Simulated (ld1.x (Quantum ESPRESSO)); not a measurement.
## Building the ultrasoft potential for calcium (Ca) (PBE, scalar-relativistic).

The input file (ld1.x (Quantum ESPRESSO) 7.5):

```
&input
   title='Ca', zed=20., rel=1, dft='PBE', iswitch=3,
   config='[Ar] 3d0 4s0 4p0',
   nld=3, rlderiv=3.25, eminld=-7.0, emaxld=5.0, deld=0.02
 /
 &inputp
   pseudotype=3, tm=.true., lloc=-1, rcloc=2.55,
   nlcc=.true.,
   which_augfun='PSQ', rmatch_augfun_nc=.true.,
   file_pseudopw='Ca.UPF', file_wfcaegen='ae.wfc', file_wfcncgen='nc.wfc', file_beta='beta', file_chi='chi', file_wfcusgen='us.wfc'
 /
6
3S  1  0   2.00   0.00  2.00  2.40  0.0
4S  2  0   0.00   0.00  2.00  2.40  0.0
3P  2  1   6.00   0.00  1.75  2.35  0.0
4P  3  1   0.00   0.00  1.75  2.35  0.0
3D  3  2   0.00   0.00  2.50  3.00  0.0
3D  3  2   0.00   0.15  2.50  3.00  0.0
 &test
   configts(1)='3s2 3p6 3d0 4s0 4p0'
 /
```

Command:

```bash
ld1.x < Ca.in > Ca.out
```

Output (shortened: banner, matrices, multipoles, cross overlaps and the repeated all-electron block are left out):

```
Program LD1 v.7.5
     --------------------------- All-electron run ----------------------------

     Ca
     scalar relativistic calculation

     atomic number is 20.00
     dft =PBE   lsd =0 sic =0 latt =0  beta=0.20 tr2=1.0E-14
     Exchange-correlation= PBE
                           (   1   4   3   4   0   0   0)
     mesh =1169 r(mesh) =  99.90979 a.u. xmin = -7.00 dx = 0.01250
     1 Ry =  13.60569312 eV, c = 137.03599908

     n l     nl                  e(Ry)          e(Ha)          e(eV)
     1 0     1S 1( 2.00)      -291.4196      -145.7098     -3964.9659
     2 0     2S 1( 2.00)       -31.5918       -15.7959      -429.8285
     2 1     2P 1( 6.00)       -25.7395       -12.8698      -350.2042
     3 0     3S 1( 2.00)        -4.5743        -2.2871       -62.2359
     3 1     3P 1( 6.00)        -3.1648        -1.5824       -43.0597
     3 2     3D 1( 0.00)        -1.1711        -0.5856       -15.9339
     4 0     4S 1( 0.00)        -1.0686        -0.5343       -14.5396
     4 1     4P 1( 0.00)        -0.7838        -0.3919       -10.6646

     final scf error:  1.6E-15 reached in  19 iterations

     Etot =   -1359.319767 Ry,    -679.659883 Ha,  -18494.487606 eV

     Ekin =    1368.607688 Ry,     684.303844 Ha,   18620.856211 eV
     Encl =   -3208.298606 Ry,   -1604.149303 Ha,  -43651.126276 eV
     Eh   =     551.701356 Ry,     275.850678 Ha,    7506.279351 eV
     Exc  =     -71.330206 Ry,     -35.665103 Ha,    -970.496891 eV

     normalization and overlap integrals

     s(1S/1S) =  1.000000  <r> =   0.0768  <r2> =    0.0079  r(max) =   0.0500
     s(2S/2S) =  1.000000  <r> =   0.3643  <r2> =    0.1572  r(max) =   0.2987
     s(2P/2P) =  1.000000  <r> =   0.3277  <r2> =    0.1329  r(max) =   0.2477
     s(3S/3S) =  1.000000  <r> =   1.1515  <r2> =    1.5283  r(max) =   0.9918
     s(3P/3P) =  1.000000  <r> =   1.2579  <r2> =    1.8596  r(max) =   1.0427
     s(3D/3D) =  1.000000  <r> =   1.7407  <r2> =    3.8176  r(max) =   1.2114
     s(4S/4S) =  1.000000  <r> =   3.2081  <r2> =   11.6051  r(max) =   2.8699
     s(4P/4P) =  1.000000  <r> =   3.7650  <r2> =   16.0851  r(max) =   3.3343

     ------------------------ End of All-electron run ------------------------

     --------------------- Generating US pseudopotential ---------------------

      Generating local potential from pseudized AE potential:
      Matching radius rcloc =   2.5500

      Local pseudo, rcloc= 2.533 Estimated cut-off energy=     3.53 Ry

      Computing core charge for nlcc:

       r > 0.61 : true rho core
       r < 0.61 : rho core = a sin(br)/r    a=  14.85  b=   4.40

      Integrated core pseudo-charge :   2.67
      Wfc-us  3S rcutus= 2.409  Estimated cut-off energy=     9.86 Ry
      Wfc-us  4S rcutus= 2.409  Estimated cut-off energy=    20.55 Ry
      Wfc-us  3P rcutus= 2.350  Estimated cut-off energy=    15.59 Ry
      Wfc-us  4P rcutus= 2.350  Estimated cut-off energy=    29.88 Ry
      Wfc-us  3D rcutus= 3.017  Estimated cut-off energy=    13.04 Ry
      Wfc-us  3D rcutus= 3.017  Estimated cut-off energy=    11.57 Ry

     Q pseudized with Bessel functions
     Expected ecutrho=     141.6122 due to l1=  1   l2=  2

     ------------------- End of pseudopotential generation -------------------

     Computing logarithmic derivative in   3.23179
     Computing logarithmic derivative in   3.23179
     Computing the partial wave expansion
     R is outside the sphere for l=    0 j= 0.00
     R is outside the sphere for l=    0 j= 0.00
     R is outside the sphere for l=    1 j= 0.00
     R is outside the sphere for l=    1 j= 0.00
     R is outside the sphere for l=    2 j= 0.00
     R is outside the sphere for l=    2 j= 0.00

     ---------------------- Testing the pseudopotential ----------------------

     Ca
     scalar relativistic calculation

     atomic number is 20.00   valence charge is 10.00
     dft =PBE   lsd =0 sic =0 latt =0  beta=0.20 tr2=1.0E-14
     mesh =1169 r(mesh) =  99.90979 xmin = -7.00 dx = 0.01250

     n l     nl             e AE (Ry)        e PS (Ry)    De AE-PS (Ry)
     1 0     3S   1( 2.00)       -4.57425       -4.57425       -0.00000
     2 1     3P   1( 6.00)       -3.16483       -3.16483       -0.00000
     3 2     3D   1( 0.00)       -1.17112       -1.17112        0.00000
     2 0     4S   1( 0.00)       -1.06864       -1.06864        0.00000
     3 1     4P   1( 0.00)       -0.78384       -0.78384       -0.00000

     eps = 9.3E-15  iter =  3

     Etot =   -1359.319767 Ry,    -679.659883 Ha,  -18494.487606 eV
     Etotps =   -78.984840 Ry,     -39.492420 Ha,   -1074.643499 eV

     Ekin =      10.882211 Ry,       5.441105 Ha,     148.060022 eV
     Encl =    -115.137188 Ry,     -57.568594 Ha,   -1566.521241 eV
     Ehrt =      47.538586 Ry,      23.769293 Ha,     646.795409 eV
     Ecxc =     -16.310074 Ry,      -8.155037 Ha,    -221.909868 eV
     (Ecc =      -5.669704 Ry,      -2.834852 Ha,     -77.140257 eV)
     Epseu=      -5.958375 Ry,      -2.979187 Ha,     -81.067821 eV

     ---------------------- End of pseudopotential test ----------------------
```

Generation and configuration tests took about 1.5 s on one core of a shared server CPU.

Transferability test of the new file with ld1.x, input:

```
&input
   title='Ca', zed=20., rel=1, dft='PBE', iswitch=2,
   config='[Ar] 3d0 4s0 4p0'
 /
 &test
   file_pseudo='Ca.UPF', nconf=8,
   configts(1)='3s2 3p6 3d0 4s0 4p0',
   configts(2)='3s2 3p6 3d0 4s2 4p0',
   configts(3)='3s2 3p6 3d0 4s1 4p0',
   configts(4)='3s2 3p6 3d0 4s1.5 4p0',
   configts(5)='3s2 3p6 3d0 4s0 4p1',
   configts(6)='3s1 3p6 3d0 4s2 4p0',
   configts(7)='3s2 3p6 3d1 4s0 4p0',
   configts(8)='3s2 3p5 3d0 4s2 4p0'
 /
```

```bash
ld1.x < Ca.test.in > Ca.test.out
```

Pseudopotential blocks of its output, shortened (energy terms left out; the distinct warnings before each block abridged to one line each):

```
     ---------------------- Testing the pseudopotential ----------------------

     n l     nl             e AE (Ry)        e PS (Ry)    De AE-PS (Ry)
     1 0     3S   1( 2.00)       -4.57425       -4.57425       -0.00000
     2 1     3P   1( 6.00)       -3.16483       -3.16483       -0.00000
     3 2     3D   1( 0.00)       -1.17112       -1.17112        0.00000
     2 0     4S   1( 0.00)       -1.06864       -1.06864        0.00000
     3 1     4P   1( 0.00)       -0.78384       -0.78384       -0.00000

     eps = 9.3E-15  iter =  3

     Etot =   -1359.319767 Ry,    -679.659883 Ha,  -18494.487606 eV
     Etotps =   -78.984840 Ry,     -39.492420 Ha,   -1074.643499 eV

     ---------------------- End of pseudopotential test ----------------------

          Warning: n=1, l=0 expected 0 nodes, found 1
     ---------------------- Testing the pseudopotential ----------------------

     n l     nl             e AE (Ry)        e PS (Ry)    De AE-PS (Ry)
     1 0     3S   1( 2.00)       -3.46117       -3.46148        0.00031
     2 1     3P   1( 6.00)       -2.05856       -2.06096        0.00240
     3 2     3D   1( 0.00)       -0.14307       -0.14500        0.00192
     2 0     4S   1( 2.00)       -0.27681       -0.27692        0.00011
     3 1     4P   1( 0.00)       -0.10309       -0.10822        0.00513  !

     eps = 9.9E-15  iter = 16

     Etot =   -1360.652303 Ry,    -680.326152 Ha,  -18512.617684 eV
     Etotps =   -80.317305 Ry,     -40.158653 Ha,   -1092.772608 eV
     dEtot_ae =      -1.332536 Ry
     dEtot_ps =      -1.332465 Ry,   Delta E=      -0.000071 Ry

     ---------------------- End of pseudopotential test ----------------------

          ---------------------- Testing the pseudopotential ----------------------

     n l     nl             e AE (Ry)        e PS (Ry)    De AE-PS (Ry)
     1 0     3S   1( 2.00)       -3.96840       -3.96794       -0.00046
     2 1     3P   1( 6.00)       -2.56374       -2.56485        0.00110
     3 2     3D   1( 0.00)       -0.61281       -0.61417        0.00137
     2 0     4S   1( 1.00)       -0.65894       -0.65885       -0.00009
     3 1     4P   1( 0.00)       -0.43600       -0.44291        0.00692  !

     eps = 3.0E-16  iter = 13

     Etot =   -1360.188587 Ry,    -680.094293 Ha,  -18506.308498 eV
     Etotps =   -79.853550 Ry,     -39.926775 Ha,   -1086.462900 eV
     dEtot_ae =      -0.868820 Ry
     dEtot_ps =      -0.868710 Ry,   Delta E=      -0.000110 Ry

     ---------------------- End of pseudopotential test ----------------------

          ---------------------- Testing the pseudopotential ----------------------

     n l     nl             e AE (Ry)        e PS (Ry)    De AE-PS (Ry)
     1 0     3S   1( 2.00)       -3.70124       -3.70120       -0.00004
     2 1     3P   1( 6.00)       -2.29785       -2.29972        0.00187
     3 2     3D   1( 0.00)       -0.36541       -0.36723        0.00183
     2 0     4S   1( 1.50)       -0.46168       -0.46171        0.00003
     3 1     4P   1( 0.00)       -0.26285       -0.26941        0.00656  !

     eps = 6.0E-15  iter = 13

     Etot =   -1360.468290 Ry,    -680.234145 Ha,  -18510.114061 eV
     Etotps =   -80.133248 Ry,     -40.066624 Ha,   -1090.268383 eV
     dEtot_ae =      -1.148523 Ry
     dEtot_ps =      -1.148408 Ry,   Delta E=      -0.000115 Ry

     ---------------------- End of pseudopotential test ----------------------
```

The test run then stopped with an error in chargeps: “negative rho”.
